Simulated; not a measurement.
All-electron atom: Tm IV in [Kr] 4d10 4f12 5s1 5p6 6s1 (not the ground configuration). Method: scalar-relativistic Kohn-Sham, MS2 meta-GGA, spin-polarised, spherical densities, finite nucleus; open shells are filled with parallel spins first (spin-orbit coupling, left out, can overturn this in heavy ions); meta-GGA in the generalised Kohn-Sham scheme; Fermi nuclear charge, rms radius 5.2256 fm; computed with a radial shooting solver on a logarithmic mesh with Libxc functionals.

Unscreened Slater integrals over Kohn-Sham orbitals (eV). They are taken over the spin-up orbitals. Empty in this configuration: 5d.

integral     value
F0(6s,6s)   8.6692
F0(6s,4f)   11.259
G3(6s,4f)  0.48647
F0(6s,5p)   10.546
G1(6s,5p)  0.97822
F0(6s,5s)   10.753
G0(6s,5s)  0.55762
F0(6s,5d)   9.8819
G2(6s,5d)   2.7388
F0(4f,4f)   34.486
F2(4f,4f)   16.283
F4(4f,4f)   10.193
F6(4f,4f)   7.3263
F0(4f,5p)   21.371
F2(4f,5p)   7.2468
G2(4f,5p)   3.6585
G4(4f,5p)   2.8500
F0(4f,5s)   23.951
G3(4f,5s)   4.3378
F0(4f,5d)   16.109
F2(4f,5d)   4.0765
F4(4f,5d)   2.0001
G1(4f,5d)   1.8876
G3(4f,5d)   1.5479
G5(4f,5d)   1.1833
F0(5p,5p)   17.762
F2(5p,5p)   9.6249
F0(5p,5s)   18.961
G1(5p,5s)   12.719
F0(5p,5d)   14.516
F2(5p,5d)   7.1242
G1(5p,5d)   8.4049
G3(5p,5d)   5.2047
F0(5s,5s)   20.525
F0(5s,5d)   15.079
G2(5s,5d)   5.3547
F0(5d,5d)   12.676
F2(5d,5d)   6.6773
F4(5d,5d)   4.4315

Derived for the open shells (J is the average intra-shell exchange parameter used in DFT+U). 4f: F4/F2 = 0.626, F6/F2 = 0.450, J = (286 F2 + 195 F4 + 250 F6)/6435 = 1.317 eV.

Timing: the calculation behind this needed 0.28 s (wall time) on one thread (processor not recorded).
